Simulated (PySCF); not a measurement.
## C₆ coefficients of unlike pairs at wB97X-V

Calculated with PySCF 2.14 from the dipole response of each species, C₆(A,B) = (3/π) ∫ α_A(iu) α_B(iu) du, in atomic units, from isotropic polarisabilities. For ions this is the dispersion term alone; charge-induced terms of lower order in 1/R come first.

| species | configuration | basis | relativity | α (bohr³) | C₆ (like pair) |
| --- | --- | --- | --- | --- | --- |
| P | [Ne] 3s2 3p3 (4S) | dyall-av2z (13s9p2d) | none | 25.06 | 188.7 |
| Rn²⁺ | [Xe] 4f14 5d10 6s2 6p4 (3P) | aug-cc-pVQZ-PP with one added diffuse shell each of s, p, d, f, g type with ECP60MDF (8s8p6d4f3g) | core potential | 15.26 | 128.4 |
| Sr⁺ | [Kr] 5s1 (2S) | x2c-TZVPPall with one added diffuse shell each of s, p, d, f type (9s7p7d3f1g) | spin-free X2C | 106.9 | 969.0 |
| Au²⁺ | [Xe] 4f14 5d9 (2D) | aug-cc-pVTZ-PP with one added diffuse shell each of s, p, d, f, g type with ECP60MDF (7s7p6d4f3g) | core potential | 8.705 | 56.63 |

Q: Estimate C₆ for Sr⁺ with P.

A: The integral gives 371.1. The combination rule 2 C_A C_B / (C_A α_B/α_A + C_B α_A/α_B) gives 354.3 and the geometric mean 427.6.

No spin-orbit coupling is included, so Rn²⁺, close to jj coupling, stand for model states.

The other pairs:

```tsv
pair	C₆
Rn²⁺, P	148.3
Au²⁺, P	92.57
Au²⁺, Sr⁺	159.8
Sr⁺, Rn²⁺	264.2
Au²⁺, Rn²⁺	84.17
```
